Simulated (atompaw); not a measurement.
## Scattering properties, PAW (atompaw) potential for Ac

- Element: Ac (Z = 89)
- Generator: atompaw 4.2.0.5
- Type: PAW
- Functional: PBE
- Relativity: scalar-relativistic
- Frozen core: [Xe] 4f14 5d10
- Valence charge: 11
- Reference configuration: 5f0 6s2 6p6 6d1 7s1.5 7p0.5
- Partial waves: 6s (bound): rc 2.95 bohr; 7s (bound): rc 3.00 bohr; 6p (bound): rc 2.50 bohr; 7p (bound): rc 3.00 bohr; 6d (bound): rc 3.00 bohr; 6d channel at 0.15 Ry: rc 2.80 bohr; 5f (bound, empty): rc 1.75 bohr; 5f channel at 0.7 Ry: rc 3.00 bohr
- Local potential: bessel scheme, radius 2.15 bohr
- Core correction: smooth core density matched at 2.25 bohr
- Augmentation charge: sinc compensation charge, radius 2.45 bohr; PAW radius 3.00 bohr; waves and projectors: custom polynom2 7 10 vanderbiltortho

The phase is arctan(r·u′/u) with u = r·R(r), unwrapped; energies in Ry, scanned from -5 to 5 Ry. A pole is an energy at which the radial function vanishes at the test radius. The pseudo phase is shifted by a multiple of π to meet the all-electron one at the reference energy, and phase errors are pseudo minus all-electron; the curves can meet again beyond the range given. Levels narrower than the energy grid can be missing from the lists of poles.

```csv
channel,radius (bohr),reference energy (Ry),"poles, all-electron","poles, pseudo",unbroken range about the reference energy with phases within 0.05 rad,phase error 1 Ry above the reference energy (rad)
s,3.01,-0.32,"-2.92, 2.99","-2.92, 2.11",below 1.6,-0.034
p,3.01,-0.11,"-1.17, 4.78","-1.17, 0.94",below 0.4,-2.527
d,3.01,-0.20,1.09,"-1.73, 1.10",-1.7 to 2.7,+0.001
f,3.01,-0.04,"0.21, 4.26","0.21, 3.85",below 1.6,-0.001
```

Note: ghost state, extra bound levels that the all-electron valence spectrum of the same l lacks: d at -23.9 eV. A true bound ghost makes a file unfit for plane-wave use.

Phases in the p channel:

| E (Ry) | all-electron | pseudo |
| --- | --- | --- |
| -5.00 | 1.402 | 1.387 |
| -4.52 | 1.390 | 1.374 |
| -4.04 | 1.374 | 1.357 |
| -3.56 | 1.351 | 1.333 |
| -3.08 | 1.317 | 1.298 |
| -2.60 | 1.254 | 1.232 |
| -2.12 | 1.063 | 1.033 |
| -1.64 | -0.858 | -0.864 |
| -1.16 | -1.573 | -1.577 |
| -0.68 | -1.700 | -1.704 |
| -0.20 | -1.783 | -1.783 |
| 0.28 | -1.877 | -1.891 |
| 0.76 | -2.036 | -3.876 |
| 1.24 | -2.439 | -4.900 |
| 1.72 | -3.528 | -5.018 |
| 2.20 | -4.229 | -5.128 |
| 2.68 | -4.459 | -5.278 |
| 3.16 | -4.564 | -5.522 |
| 3.64 | -4.626 | -5.941 |
| 4.12 | -4.669 | -6.517 |
| 4.60 | -4.702 | -6.983 |

The atompaw run behind this took 61 s (wall time) on one thread (processor not recorded).
